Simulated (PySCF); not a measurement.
CH$_{3}$Si, charge +1, singlet, geometry from GFN2-xTB (a state made from the parent by changing its charge); BLYP/STO-3G (PySCF).

Here is a job for PySCF.
```python
from pyscf import gto, scf, dft

mol = gto.Mole()
mol.atom = '''
    C    -1.084175    0.007281   -0.006793
    Si    0.783881   -0.005264    0.004912
    H    -1.488756   -0.601483   -0.825077
    H    -1.482201    1.022178   -0.130998
    H    -1.498325   -0.390682    0.928073
'''
mol.basis = 'sto-3g'
mol.charge = 1
mol.spin = 0
mol.verbose = 4
mol.build()

mf = dft.RKS(mol)
mf.xc = 'blyp'
mf.grids.atom_grid = (30, 110)
mf.kernel()
```

It wrote (shortened):

```
PySCF version 2.14.0

[INPUT] verbose = 4
[INPUT] num. atoms = 5
[INPUT] num. electrons = 22
[INPUT] charge = 1
[INPUT] spin (= nelec alpha-beta = 2S) = 0
[INPUT] symmetry False subgroup None
[INPUT] Mole.unit = angstrom
[INPUT] Symbol           X                Y                Z      unit          X                Y                Z       unit  Magmom
[INPUT]  1 C     -1.084175000000   0.007281000000  -0.006793000000 AA   -2.048793821100   0.013759095913  -0.012836909564 Bohr   0.0
[INPUT]  2 Si     0.783881000000  -0.005264000000   0.004912000000 AA    1.481320404250  -0.009947518320   0.009282334724 Bohr   0.0
[INPUT]  3 H     -1.488756000000  -0.601483000000  -0.825077000000 AA   -2.813341106303  -1.136638138582  -1.559169561678 Bohr   0.0
[INPUT]  4 H     -1.482201000000   1.022178000000  -0.130998000000 AA   -2.800953951556   1.931636470556  -0.247550342866 Bohr   0.0
[INPUT]  5 H     -1.498325000000  -0.390682000000   0.928073000000 AA   -2.831423895589  -0.738281981797   1.753803793603 Bohr   0.0

nuclear repulsion = 42.2939008242967
number of shells = 11
number of NR pGTOs = 51
number of NR cGTOs = 17
basis = sto-3g
ecp = {}

******** <class 'pyscf.dft.rks.RKS'> ********
method = RKS
initial guess = minao
damping factor = 0
level_shift factor = 0
DIIS = <class 'pyscf.scf.diis.CDIIS'>
diis_start_cycle = 1
diis_space = 8
diis_damp = 0
SCF conv_tol = 1e-09
SCF conv_tol_grad = None
SCF max_cycles = 50
direct_scf = True
direct_scf_tol = 1e-13
XC library pyscf.dft.libxc version 7.1.2
    S. Lehtola, C. Steigemann, M. J. T. Oliveira, and M. A. L. Marques,  SoftwareX 7, 1–5 (2018)
XC functionals = blyp
    A. D. Becke,  Phys. Rev. A 38, 3098 (1988)
    C. Lee, W. Yang, and R. G. Parr,  Phys. Rev. B 37, 785 (1988)
    B. Miehlich, A. Savin, H. Stoll, and H. Preuss,  Chem. Phys. Lett. 157, 200 (1989)
radial grids:
    Treutler-Ahlrichs [JCP 102, 346 (1995); DOI:10.1063/1.469408] (M4) radial grids

becke partition: Becke, JCP 88, 2547 (1988); DOI:10.1063/1.454033
pruning grids: <function nwchem_prune>
grids dens level: 3
symmetrized grids: False
atomic radii adjust function: <function treutler_atomic_radii_adjust>
User specified grid scheme (30, 110)
small_rho_cutoff = 0
Set gradient conv threshold to 3.16228e-05
Initial guess from minao.
tot grids = 12328
init E= -325.157912740633
  HOMO = -0.220078253597188  LUMO = -0.0336042588560126  gap/eV = 5.07422
cycle= 1 E= -325.189049274412  delta_E= -0.0311  |g|= 0.334  |ddm|= 2.59
  HOMO = -0.422877039282712  LUMO = -0.34469640979297  gap/eV = 2.12740
cycle= 2 E= -325.06023856379  delta_E= 0.129  |g|= 0.685  |ddm|= 1.46
  HOMO = -0.42937353604178  LUMO = -0.306626549310562  gap/eV = 3.34012
cycle= 3 E= -325.234801876967  delta_E= -0.175  |g|= 0.018  |ddm|= 0.968
  HOMO = -0.435028165867456  LUMO = -0.311611115632874  gap/eV = 3.35835
cycle= 4 E= -325.234937235187  delta_E= -0.000135  |g|= 0.00862  |ddm|= 0.061
  HOMO = -0.433038656548822  LUMO = -0.309073664740567  gap/eV = 3.37326
cycle= 5 E= -325.234987600062  delta_E= -5.04e-05  |g|= 0.0013  |ddm|= 0.0199
  HOMO = -0.433124387603902  LUMO = -0.309108954244865  gap/eV = 3.37463
cycle= 6 E= -325.234988156116  delta_E= -5.56e-07  |g|= 3.91e-05  |ddm|= 0.00203
  HOMO = -0.433124913450204  LUMO = -0.309100326012502  gap/eV = 3.37488
cycle= 7 E= -325.234988157173  delta_E= -1.06e-09  |g|= 5.93e-06  |ddm|= 0.000129
  HOMO = -0.433125258361728  LUMO = -0.309100566906909  gap/eV = 3.37488
cycle= 8 E= -325.234988157187  delta_E= -1.41e-11  |g|= 1.59e-07  |ddm|= 1.29e-05
  HOMO = -0.43312527044738  LUMO = -0.309100592553463  gap/eV = 3.37488
Extra cycle  E= -325.234988157186  delta_E= 5.68e-13  |g|= 1.54e-07  |ddm|= 7.88e-07
converged SCF energy = -325.234988157186
```
